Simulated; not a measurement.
Isolated molecules relaxed with PBE0-D4/def2-TZVP; ΔE leaves out vibrations. CBS: MP2 limit from def2 TZ/QZ plus the TZ coupled-cluster correction, frozen cores. This one scheme is used for every species. DFT in def2-TZVPP. B3LYP here is the variant with VWN-RPA as its local correlation; programs differ in this. One conformer a species, not always the lowest.

Reaction (ligand exchange at a B–C bond): `BB(C)CC` + HCl → `BB(C)Cl` + `CC`

`BB(C)CC`:

```xyz
15

B    -0.978   -0.682    1.403
B     0.186    0.144    0.567
C     1.156    1.129    1.321
C     0.368   -0.018   -0.987
C    -0.759   -0.659   -1.787
H    -2.059   -0.217    1.641
H    -0.792   -1.791    1.830
H     2.112    1.267    0.808
H     1.343    0.901    2.373
H     0.653    2.108    1.306
H     0.670    0.941   -1.429
H     1.279   -0.638   -1.064
H    -1.669   -0.055   -1.743
H    -0.501   -0.781   -2.843
H    -1.009   -1.650   -1.397
```

HCl:

Cartesian coordinates in Å:
```
Cl -0.050 0.621 -0.145
H 0.050 -0.621 0.145
```

`BB(C)Cl`:

Z-matrix (Å, degrees):
```
C
B 1 1.555
H 1 1.093 2 112.7
H 1 1.099 2 106.8 3 116.6
H 1 1.092 2 113.8 3 -125.7
Cl 2 1.778 1 118.5 3 -34.3
B 2 1.658 1 131.1 3 148.0
H 7 1.199 2 121.3 1 -94.1
H 7 1.198 2 121.9 1 89.1
```

`CC`:

Cartesian coordinates in Å:
```
C -0.747 0.046 0.131
C 0.747 -0.046 -0.131
H -1.169 0.962 -0.290
H -1.282 -0.797 -0.313
H -0.965 0.045 1.201
H 1.169 -0.961 0.290
H 1.282 0.797 0.313
H 0.965 -0.046 -1.201
```

Question: Is it downhill or uphill in electronic energy at CCSD(T)/CBS, and by how much? (Estimate.)

Answer: the program gave: Downhill: ΔE = -101.4 kJ/mol.

Question: What do these levels give: PBE-D4, PBE0, B3LYP, HF/def2-TZVPP, MP2/def2-TZVPP, SCS-MP2/def2-TZVPP, CCSD/def2-TZVPP, CCSD(T)/def2-TZVPP, HF/def2-QZVPP, MP2/def2-QZVPP, HF/CBS(def2), CCSD/CBS(def2)? (Best estimate.)

Answer: the program gave: PBE-D4 -102.0, PBE0 -105.2, B3LYP -109.1, HF/def2-TZVPP -113.6, MP2/def2-TZVPP -105.1, SCS-MP2/def2-TZVPP -105.6, CCSD/def2-TZVPP -101.0, CCSD(T)/def2-TZVPP -101.3, HF/def2-QZVPP -112.8, MP2/def2-QZVPP -104.9, HF/CBS(def2) -112.7, CCSD/CBS(def2) -101.2 kJ/mol.

Largest T1 diagnostic among the species: 0.011.

The D4 term adds +5.0 kJ/mol with B3LYP and +3.2 kJ/mol with PBE0; it sums over pairs of atoms, weighted by their polarisabilities, and B3LYP, whose exchange is more repulsive, gets the larger term. In def2-TZVPP, CCSD(T) changes the Hartree–Fock value by +12.3 kJ/mol (the triples alone add −0.3 kJ/mol) and MP2 changes it by +8.5 kJ/mol.

Wall times of runs on species here (2 to 15 atoms): PBE-D4/def2-TZVPP single point (4 runs), 0.25 to 4.2 s each on 2 to 4 threads; PBE0-D4/def2-TZVPP single point (4 runs), 0.2 to 4.7 s each on 2 to 4 threads; PBE0-D4/def2-TZVP vibrational analysis (3 runs), 1.5 s to 2.2 min each on 2 threads; MP2/def2-QZVPP single point (2 runs), 22 to 55 s each on 2 to 4 threads; CCSD(T)/def2-TZVPP single point (4 runs), 0.25 s to 16 min each on 2 to 4 threads; CCSD(T)/def2-QZVPP single point (2 runs), 0.95 s to 4.8 min each on 2 threads. The processor was Arm Neoverse V1 (where recorded). Some hosts were shared, so the times are rough. The program was a development build.
